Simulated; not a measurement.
Relaxation of cis-[CrBr2(acac)2]2- (C₁₀H₁₄Br₂CrO₄²⁻) with UKS PBE-D4/def2-SVP.

```sh
$ dft run in.yaml --threads 2 --pin off --events-out ev --progress --plain --max-ram 22528MiB --backend cuda --devices 0, --max-vram 18GiB
```

```yaml
crystal:
  periodic: [false, false, false]
  atoms:
    - {symbol: Cr, position_ang: [1.438510, 0.167540, 0.941410]}
    - {symbol: Br, position_ang: [0.801840, 0.615060, 3.417920]}
    - {symbol: Br, position_ang: [3.967200, 0.363770, 1.529440]}
    - {symbol: O, position_ang: [-0.620620, -0.010900, 0.279810]}
    - {symbol: C, position_ang: [-1.522640, 0.816710, 0.658090]}
    - {symbol: C, position_ang: [-2.884050, 0.237370, 1.038130]}
    - {symbol: C, position_ang: [-1.345550, 2.193600, 0.798740]}
    - {symbol: C, position_ang: [-0.111770, 2.839960, 0.620320]}
    - {symbol: C, position_ang: [-0.009160, 4.293790, 1.075160]}
    - {symbol: O, position_ang: [0.936240, 2.283280, 0.152590]}
    - {symbol: H, position_ang: [-3.683180, 0.900840, 0.719620]}
    - {symbol: H, position_ang: [-3.000340, -0.741350, 0.575790]}
    - {symbol: H, position_ang: [-2.930730, 0.118290, 2.121080]}
    - {symbol: H, position_ang: [-2.173320, 2.775200, 1.181950]}
    - {symbol: H, position_ang: [-0.907770, 4.841050, 0.803780]}
    - {symbol: H, position_ang: [0.865560, 4.753200, 0.618950]}
    - {symbol: H, position_ang: [0.108210, 4.320940, 2.159150]}
    - {symbol: O, position_ang: [1.290420, -2.135120, 0.922640]}
    - {symbol: C, position_ang: [0.743030, -2.710990, -0.061350]}
    - {symbol: C, position_ang: [-0.056960, -3.981700, 0.211750]}
    - {symbol: C, position_ang: [0.825300, -2.286070, -1.396310]}
    - {symbol: C, position_ang: [1.340130, -1.049440, -1.796340]}
    - {symbol: C, position_ang: [1.358130, -0.732930, -3.289580]}
    - {symbol: O, position_ang: [1.805720, -0.154420, -1.029220]}
    - {symbol: H, position_ang: [-1.063050, -3.878990, -0.188670]}
    - {symbol: H, position_ang: [0.429360, -4.828830, -0.266930]}
    - {symbol: H, position_ang: [-0.106240, -4.148310, 1.285420]}
    - {symbol: H, position_ang: [0.379530, -2.918670, -2.150880]}
    - {symbol: H, position_ang: [0.658460, -1.364100, -3.827230]}
    - {symbol: H, position_ang: [2.364560, -0.894630, -3.674240]}
    - {symbol: H, position_ang: [1.103160, 0.315880, -3.431010]}
basis:
  gaussian: {orbitals: def2-SVP}
total_charge: -2
magnetization: {spin_polarized: true, initial_magnetization: 4}
hamiltonian: {xc: pbe, dispersion: d4}
scf: {lower_state_search: "off"}
output: {orbitals: {seedname: orbitals}}
relax: {f_tol: 0.03, max_steps: 70}
```

Run time 1.7 min (2 threads of AMD EPYC 7R13 on a shared host and a share (18 GiB) of an NVIDIA H100 80GB HBM3).

Positions (Å) and forces (eV/Å) at steps 1, 2, 3, 4, 5, 6, 7, 8, 9 of 21:

```xyz
31
step=1 energy=-187223.3743 eV
Cr    1.439    0.168    0.941   -0.082   -0.001   -0.199
Br    0.802    0.615    3.418   -0.164   -0.012   -0.173
Br    3.967    0.364    1.529   -0.055   -0.038   -0.146
O    -0.621   -0.011    0.280   -0.151   -0.007    0.460
C    -1.523    0.817    0.658    0.237   -0.730   -0.280
C    -2.884    0.237    1.038    0.700    0.151   -0.273
C    -1.346    2.194    0.799   -0.122    0.024   -0.062
C    -0.112    2.840    0.620    1.120   -0.076   -0.513
C    -0.009    4.294    1.075    0.056   -0.633   -0.286
O     0.936    2.283    0.153   -0.234    0.232    0.517
H    -3.683    0.901    0.720   -0.698    0.448   -0.159
H    -3.000   -0.741    0.576   -0.080   -0.598   -0.273
H    -2.931    0.118    2.121   -0.032   -0.121    0.714
H    -2.173    2.775    1.182   -0.604    0.403    0.293
H    -0.908    4.841    0.804   -0.671    0.538   -0.118
H     0.866    4.753    0.619    0.529    0.285   -0.272
H     0.108    4.321    2.159    0.098    0.032    0.723
O     1.290   -2.135    0.923   -0.218    0.005    0.032
C     0.743   -2.711   -0.061    0.445    0.119    1.011
C    -0.057   -3.982    0.212    0.333    0.513    0.052
C     0.825   -2.286   -1.396   -0.081    0.069   -0.221
C     1.340   -1.049   -1.796    0.120    0.227    0.024
C     1.358   -0.733   -3.290    0.024   -0.043    0.806
O     1.806   -0.154   -1.029    0.313    0.357   -0.083
H    -1.063   -3.879   -0.189   -0.745   -0.041   -0.284
H     0.429   -4.829   -0.267    0.241   -0.716   -0.359
H    -0.106   -4.148    1.285   -0.010   -0.088    0.632
H     0.380   -2.919   -2.151   -0.346   -0.435   -0.589
H     0.658   -1.364   -3.827   -0.460   -0.454   -0.509
H     2.365   -0.895   -3.674    0.675   -0.059   -0.370
H     1.103    0.316   -3.431   -0.136    0.650   -0.094
31
step=2 energy=-187223.6089 eV
Cr    1.448    0.163    0.905   -0.331    0.015   -0.094
Br    0.636    0.616    3.320    0.107   -0.043    0.004
Br    3.989    0.331    1.392   -0.099   -0.015    0.008
O    -0.625   -0.036    0.356    0.038    0.123    0.121
C    -1.528    0.812    0.676    0.215   -0.292   -0.051
C    -2.893    0.233    1.052    0.261    0.096   -0.146
C    -1.349    2.203    0.794   -0.117    0.072   -0.172
C    -0.100    2.857    0.630    0.523   -0.230   -0.016
C    -0.006    4.315    1.086   -0.020   -0.211   -0.179
O     0.973    2.298    0.237   -0.194    0.023    0.187
H    -3.718    0.897    0.742   -0.226    0.114   -0.012
H    -3.007   -0.758    0.582   -0.037   -0.174   -0.078
H    -2.936    0.102    2.149    0.008   -0.064    0.220
H    -2.196    2.798    1.161   -0.170    0.109    0.042
H    -0.912    4.887    0.817   -0.185    0.187    0.001
H     0.885    4.777    0.632    0.151    0.110   -0.071
H     0.112    4.338    2.186    0.048    0.013    0.222
O     1.271   -2.123    0.942   -0.010    0.030   -0.104
C     0.757   -2.718   -0.047    0.037    0.212    0.445
C    -0.052   -3.991    0.231    0.182    0.145    0.018
C     0.825   -2.289   -1.398    0.018    0.014   -0.153
C     1.368   -1.056   -1.810   -0.082   -0.061   -0.023
C     1.385   -0.735   -3.305    0.001   -0.058    0.316
O     1.854   -0.156   -1.056    0.104    0.227    0.036
H    -1.076   -3.897   -0.170   -0.230   -0.027   -0.070
H     0.424   -4.866   -0.249    0.036   -0.239   -0.103
H    -0.097   -4.151    1.319   -0.003   -0.033    0.185
H     0.363   -2.927   -2.161   -0.080   -0.114   -0.162
H     0.682   -1.371   -3.867   -0.109   -0.128   -0.190
H     2.403   -0.882   -3.708    0.203    0.008   -0.135
H     1.122    0.328   -3.439   -0.039    0.190   -0.043
31
step=3 energy=-187223.6725 eV
Cr    1.417    0.162    0.899   -0.239   -0.003   -0.043
Br    0.651    0.580    3.328    0.039   -0.029    0.000
Br    3.943    0.314    1.382   -0.016   -0.009    0.014
O    -0.622   -0.046    0.361    0.144    0.063    0.020
C    -1.529    0.808    0.644   -0.015    0.045    0.137
C    -2.887    0.222    1.034   -0.014    0.044   -0.053
C    -1.352    2.208    0.745   -0.033    0.064   -0.064
C    -0.080    2.847    0.645   -0.033   -0.037   -0.086
C     0.011    4.311    1.094   -0.014   -0.020    0.008
O     1.001    2.283    0.296   -0.051   -0.104    0.128
H    -3.740    0.889    0.766    0.065   -0.064    0.054
H    -3.010   -0.768    0.545   -0.025    0.047    0.018
H    -2.900    0.060    2.138    0.023   -0.020   -0.081
H    -2.216    2.813    1.080    0.082   -0.055   -0.049
H    -0.899    4.902    0.837    0.066   -0.046    0.039
H     0.908    4.777    0.636   -0.047   -0.001    0.024
H     0.138    4.335    2.201    0.027    0.024   -0.045
O     1.261   -2.094    0.949   -0.009    0.125   -0.039
C     0.734   -2.690   -0.030    0.104   -0.096   -0.047
C    -0.039   -3.989    0.261   -0.028    0.026    0.024
C     0.797   -2.274   -1.395   -0.054    0.020   -0.050
C     1.345   -1.040   -1.815   -0.059   -0.145   -0.041
C     1.385   -0.726   -3.313   -0.016   -0.032    0.014
O     1.828   -0.130   -1.067    0.025    0.088    0.009
H    -1.090   -3.919   -0.106    0.062   -0.024    0.047
H     0.430   -4.868   -0.242   -0.038    0.066    0.031
H    -0.047   -4.157    1.357   -0.001    0.002   -0.068
H     0.336   -2.924   -2.161    0.038    0.049    0.060
H     0.711   -1.384   -3.907    0.074    0.050    0.028
H     2.422   -0.839   -3.707   -0.067    0.030    0.031
H     1.094    0.337   -3.456    0.011   -0.059   -0.019
31
step=4 energy=-187223.7014 eV
Cr    1.367    0.160    0.889   -0.068   -0.040   -0.023
Br    0.635    0.545    3.331   -0.005   -0.021    0.014
Br    3.887    0.299    1.379    0.027    0.000    0.010
O    -0.626   -0.041    0.367    0.150   -0.082    0.021
C    -1.533    0.815    0.644   -0.274    0.237   -0.039
C    -2.892    0.225    1.021   -0.057    0.006    0.068
C    -1.360    2.217    0.713    0.045    0.003   -0.029
C    -0.074    2.839    0.640   -0.212    0.070    0.176
C     0.034    4.295    1.108   -0.015    0.033   -0.016
O     1.010    2.250    0.344    0.050   -0.099   -0.021
H    -3.749    0.908    0.803    0.153   -0.099    0.047
H    -3.035   -0.743    0.490   -0.005    0.108    0.044
H    -2.886    0.008    2.118    0.002   -0.007   -0.157
H    -2.227    2.834    1.020    0.118   -0.074   -0.047
H    -0.874    4.902    0.877    0.100   -0.085    0.027
H     0.930    4.765    0.647   -0.069   -0.009    0.029
H     0.181    4.307    2.216    0.019   -0.016   -0.104
O     1.265   -2.053    0.940    0.137    0.109    0.052
C     0.760   -2.682   -0.030   -0.270   -0.043   -0.215
C    -0.016   -3.974    0.290    0.024   -0.053    0.007
C     0.796   -2.273   -1.400    0.040   -0.043    0.046
C     1.322   -1.032   -1.828   -0.007   -0.098   -0.052
C     1.377   -0.729   -3.327   -0.026   -0.004   -0.103
O     1.784   -0.105   -1.084    0.011    0.024    0.004
H    -1.077   -3.911   -0.056    0.125    0.021    0.058
H     0.437   -4.863   -0.214   -0.046    0.089    0.050
H    -0.004   -4.132    1.388    0.006    0.013   -0.104
H     0.347   -2.940   -2.161    0.061    0.060    0.087
H     0.751   -1.421   -3.939    0.104    0.100    0.103
H     2.430   -0.790   -3.700   -0.145    0.023    0.078
H     1.040    0.321   -3.487    0.029   -0.123   -0.009
31
step=5 energy=-187223.7253 eV
Cr    1.318    0.153    0.873    0.074   -0.041   -0.028
Br    0.598    0.498    3.324   -0.022   -0.022    0.018
Br    3.839    0.282    1.369    0.042    0.015    0.010
O    -0.649   -0.036    0.360    0.067   -0.141   -0.071
C    -1.559    0.827    0.616   -0.251    0.198    0.098
C    -2.915    0.240    0.997   -0.091   -0.036    0.043
C    -1.370    2.226    0.694    0.154   -0.022    0.002
C    -0.069    2.818    0.668   -0.291    0.179    0.019
C     0.065    4.271    1.134   -0.010   -0.023    0.040
O     1.010    2.205    0.390    0.079   -0.043   -0.003
H    -3.765    0.949    0.849    0.150   -0.114    0.029
H    -3.094   -0.695    0.415   -0.008    0.133    0.070
H    -2.877   -0.048    2.080    0.005    0.030   -0.202
H    -2.232    2.854    0.981    0.062   -0.032   -0.016
H    -0.848    4.881    0.939    0.072   -0.071    0.012
H     0.944    4.743    0.645   -0.042   -0.014    0.010
H     0.254    4.280    2.235    0.015   -0.011   -0.086
O     1.281   -1.998    0.926    0.053    0.115    0.128
C     0.763   -2.650   -0.026   -0.114   -0.250   -0.289
C     0.018   -3.949    0.325   -0.004    0.037    0.014
C     0.803   -2.272   -1.405    0.016   -0.018    0.125
C     1.314   -1.031   -1.846   -0.090    0.027   -0.036
C     1.370   -0.739   -3.345    0.031   -0.016   -0.152
O     1.746   -0.082   -1.108    0.024   -0.007    0.028
H    -1.056   -3.899    0.024    0.084    0.021    0.045
H     0.458   -4.834   -0.193   -0.018    0.063    0.023
H     0.073   -4.106    1.422    0.005    0.016   -0.072
H     0.374   -2.960   -2.155    0.026    0.036    0.051
H     0.797   -1.474   -3.962    0.101    0.117    0.122
H     2.432   -0.742   -3.698   -0.160    0.021    0.052
H     0.977    0.289   -3.528    0.041   -0.146    0.015
31
step=6 energy=-187223.7418 eV
Cr    1.299    0.141    0.856    0.014    0.040    0.034
Br    0.576    0.447    3.315   -0.021   -0.012   -0.007
Br    3.826    0.281    1.360    0.028    0.021   -0.003
O    -0.676   -0.033    0.335   -0.007   -0.038   -0.025
C    -1.581    0.839    0.599   -0.041    0.008    0.019
C    -2.941    0.258    0.962   -0.113   -0.068    0.064
C    -1.374    2.233    0.692    0.162   -0.016    0.000
C    -0.069    2.810    0.678   -0.165    0.071    0.027
C     0.087    4.254    1.155   -0.011   -0.018    0.032
O     1.007    2.184    0.404    0.019    0.011    0.012
H    -3.775    0.997    0.878    0.130   -0.128    0.023
H    -3.157   -0.633    0.322    0.014    0.162    0.103
H    -2.888   -0.105    2.022   -0.019    0.057   -0.220
H    -2.229    2.869    0.976    0.000    0.012    0.009
H    -0.834    4.863    1.007    0.047   -0.030    0.012
H     0.942    4.735    0.634   -0.026   -0.004    0.005
H     0.328    4.249    2.246    0.004   -0.014   -0.082
O     1.303   -1.968    0.921    0.003    0.017    0.071
C     0.786   -2.642   -0.023   -0.122   -0.157   -0.145
C     0.052   -3.936    0.356    0.025    0.054    0.018
C     0.810   -2.274   -1.401    0.003    0.025    0.104
C     1.290   -1.025   -1.850    0.074   -0.052   -0.054
C     1.356   -0.748   -3.350   -0.017    0.017   -0.114
O     1.717   -0.067   -1.117   -0.015    0.002   -0.025
H    -1.033   -3.879    0.096    0.058    0.018    0.031
H     0.469   -4.820   -0.179   -0.014    0.008    0.000
H     0.146   -4.092    1.449    0.006    0.008   -0.048
H     0.391   -2.975   -2.143   -0.002    0.008    0.006
H     0.832   -1.518   -3.964    0.076    0.110    0.102
H     2.422   -0.699   -3.683   -0.137    0.011    0.045
H     0.915    0.256   -3.554    0.045   -0.124    0.004
31
step=7 energy=-187223.7535 eV
Cr    1.285    0.146    0.846    0.032   -0.005    0.017
Br    0.543    0.417    3.305    0.000   -0.007   -0.016
Br    3.820    0.313    1.350   -0.008    0.011   -0.003
O    -0.688   -0.027    0.309   -0.038    0.017    0.025
C    -1.588    0.848    0.589    0.034   -0.057   -0.073
C    -2.957    0.272    0.916   -0.115   -0.114    0.070
C    -1.368    2.237    0.711    0.052   -0.019   -0.009
C    -0.066    2.811    0.697   -0.049    0.006    0.030
C     0.103    4.248    1.179    0.001    0.022    0.041
O     1.009    2.180    0.419    0.018    0.020   -0.010
H    -3.771    1.037    0.893    0.104   -0.133    0.018
H    -3.204   -0.564    0.213    0.047    0.189    0.145
H    -2.905   -0.172    1.945   -0.036    0.084   -0.220
H    -2.218    2.876    0.999   -0.035    0.025    0.019
H    -0.830    4.849    1.085    0.056   -0.014    0.018
H     0.926    4.742    0.617   -0.040   -0.004    0.025
H     0.405    4.233    2.255   -0.013   -0.001   -0.096
O     1.309   -1.952    0.924   -0.063   -0.038   -0.034
C     0.794   -2.641   -0.016    0.039   -0.003    0.062
C     0.074   -3.932    0.380   -0.005    0.029    0.020
C     0.822   -2.283   -1.393    0.029    0.024    0.025
C     1.297   -1.035   -1.855   -0.079    0.084    0.031
C     1.339   -0.764   -3.355    0.025    0.005   -0.085
O     1.703   -0.061   -1.129    0.034   -0.069   -0.027
H    -1.020   -3.863    0.172    0.043   -0.002    0.025
H     0.463   -4.812   -0.182   -0.026   -0.008   -0.006
H     0.216   -4.097    1.467    0.000    0.001   -0.045
H     0.408   -2.992   -2.129   -0.007   -0.017   -0.030
H     0.858   -1.568   -3.956    0.055    0.078    0.048
H     2.399   -0.655   -3.689   -0.102    0.005    0.009
H     0.840    0.210   -3.569    0.046   -0.112    0.026
31
step=8 energy=-187223.7607 eV
Cr    1.286    0.150    0.840    0.006    0.005    0.026
Br    0.534    0.399    3.296    0.004    0.001   -0.014
Br    3.821    0.343    1.346   -0.016   -0.002   -0.004
O    -0.689   -0.022    0.286   -0.026    0.027    0.006
C    -1.588    0.853    0.570    0.054   -0.044    0.034
C    -2.961    0.279    0.884   -0.108   -0.115    0.020
C    -1.364    2.240    0.721   -0.031   -0.001   -0.017
C    -0.064    2.815    0.711    0.026   -0.019   -0.043
C     0.108    4.250    1.195    0.010    0.049    0.067
O     1.010    2.188    0.418   -0.002    0.003    0.014
H    -3.764    1.052    0.905    0.071   -0.099    0.005
H    -3.226   -0.517    0.144    0.040    0.143    0.127
H    -2.909   -0.216    1.888   -0.015    0.084   -0.171
H    -2.214    2.874    1.020   -0.019    0.005    0.004
H    -0.833    4.843    1.145    0.070   -0.029    0.014
H     0.903    4.757    0.604   -0.053   -0.017    0.038
H     0.456    4.227    2.257   -0.022    0.009   -0.097
O     1.309   -1.950    0.929   -0.029   -0.020   -0.034
C     0.800   -2.646   -0.009    0.014    0.074    0.081
C     0.084   -3.933    0.394   -0.019   -0.052    0.018
C     0.821   -2.287   -1.386   -0.008    0.002   -0.037
C     1.284   -1.037   -1.852    0.079   -0.011    0.014
C     1.331   -0.775   -3.354   -0.027    0.032   -0.062
O     1.702   -0.064   -1.132   -0.005   -0.012   -0.013
H    -1.018   -3.845    0.236    0.072   -0.001    0.027
H     0.435   -4.810   -0.198   -0.042    0.028    0.019
H     0.268   -4.116    1.473   -0.008   -0.005   -0.064
H     0.412   -3.001   -2.120   -0.008   -0.006   -0.016
H     0.884   -1.601   -3.951    0.033    0.057    0.024
H     2.387   -0.627   -3.682   -0.081   -0.004    0.026
H     0.796    0.177   -3.578    0.040   -0.083    0.009
31
step=9 energy=-187223.7669 eV
Cr    1.290    0.153    0.837   -0.006    0.035    0.009
Br    0.532    0.392    3.289    0.005    0.012   -0.004
Br    3.822    0.360    1.345   -0.014   -0.006    0.001
O    -0.687   -0.018    0.275    0.014    0.003    0.025
C    -1.586    0.854    0.566    0.009    0.022   -0.029
C    -2.966    0.282    0.853   -0.055   -0.084    0.027
C    -1.363    2.241    0.724   -0.075    0.002   -0.005
C    -0.066    2.820    0.709    0.092   -0.052    0.035
C     0.111    4.248    1.210    0.005    0.080    0.035
O     1.009    2.195    0.410   -0.037    0.002    0.000
H    -3.761    1.059    0.905    0.035   -0.043   -0.002
H    -3.238   -0.477    0.081    0.028    0.071    0.068
H    -2.924   -0.254    1.832   -0.005    0.050   -0.089
H    -2.215    2.873    1.030    0.011   -0.016   -0.010
H    -0.835    4.837    1.209    0.079   -0.045    0.002
H     0.878    4.774    0.596   -0.053   -0.017    0.044
H     0.504    4.212    2.255   -0.031   -0.004   -0.095
O     1.312   -1.946    0.936   -0.012    0.009    0.005
C     0.804   -2.643    0.001    0.032    0.019    0.005
C     0.088   -3.930    0.409   -0.070   -0.123    0.012
C     0.828   -2.292   -1.378   -0.011   -0.038   -0.049
C     1.296   -1.046   -1.850   -0.006   -0.001    0.002
C     1.322   -0.784   -3.352    0.008    0.030   -0.053
O     1.715   -0.071   -1.134    0.010    0.009    0.008
H    -1.022   -3.814    0.318    0.144   -0.007    0.036
H     0.385   -4.799   -0.229   -0.057    0.112    0.080
H     0.329   -4.146    1.472   -0.031    0.001   -0.119
H     0.415   -3.006   -2.111    0.006    0.010    0.010
H     0.907   -1.626   -3.947    0.021    0.038    0.016
H     2.368   -0.590   -3.686   -0.065   -0.007    0.022
H     0.746    0.144   -3.574    0.031   -0.061    0.011
```

A multiply charged anion in the gas phase is held together partly by the finite basis. The highest occupied level of the charge -2 quintet lies above zero (up to 4.55 eV). The electron is either unbound and held by the finite basis, or the level is raised by self-interaction error. At PBE-D4/def2-SVP a triplet of charge -2 lies 0.29 eV below the quintet, each at its own geometry.
